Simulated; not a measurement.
All-electron atom: Re in [Xe] 4f14 5d5 6s2. Calculated with a radial shooting solver on a logarithmic mesh with Libxc functionals: scalar-relativistic Kohn-Sham, BLYP, spin-polarised, spherical densities, finite nucleus; open shells are filled with parallel spins first (spin-orbit coupling, left out, can overturn this in heavy ions); Fermi nuclear charge, rms radius 5.3698 fm.

Local quantities along the radius. ELF = 1/(1 + alpha^2) is the electron localisation function; alpha = (tau - tau_W)/tau_unif compares the Pauli kinetic energy density with that of the uniform gas (summed over spins); s = |grad rho|/(2 (3 pi^2)^(1/3) rho^(4/3)) is the reduced gradient. tau is taken from the large components.

r (bohr)	ELF	alpha	s
0.000919	0.999	0.02289	0.9252
0.001266	0.999	0.02446	0.7907
0.001743	0.999	0.02721	0.6956
0.0024	0.999	0.03185	0.6325
0.003305	0.998	0.03981	0.5967
0.004588	0.997	0.05467	0.5857
0.006319	0.993	0.08331	0.5995
0.008702	0.979	0.1458	0.6380
0.01198	0.918	0.2987	0.6949
0.0165	0.684	0.6804	0.7271
0.02273	0.371	1.301	0.6065
0.0313	0.387	1.258	0.3484
0.0431	0.657	0.7231	0.2899
0.05936	0.730	0.6079	0.4096
0.08174	0.461	1.081	0.4754
0.1135	0.400	1.224	0.2437
0.1563	0.702	0.6510	0.2851
0.2152	0.547	0.9098	0.5120
0.2963	0.295	1.548	0.2470
0.4081	0.686	0.6764	0.2350
0.562	0.609	0.8006	0.4962
0.774	0.340	1.394	0.5539
1.066	0.540	0.9230	0.4991
1.468	0.564	0.8794	0.7144
2.021	0.383	1.268	0.8510
2.784	0.426	1.160	0.9928
3.864	0.462	1.078	1.604
5.322	0.304	1.512	3.246
7.329	0.075	3.520	8.533
10.09	0.004	15.04	30.93

On this mesh the ELF has minima near r = 0.027, 0.096, 0.30, 0.77, 2.4 bohr, which separate the shells, and maxima near 0.051 (0.73), 0.18 (0.71), 0.48 (0.71), 1.3 (0.61), 3.3 (0.47).

Timing: the run behind this took 0.33 s on one thread (processor not recorded).
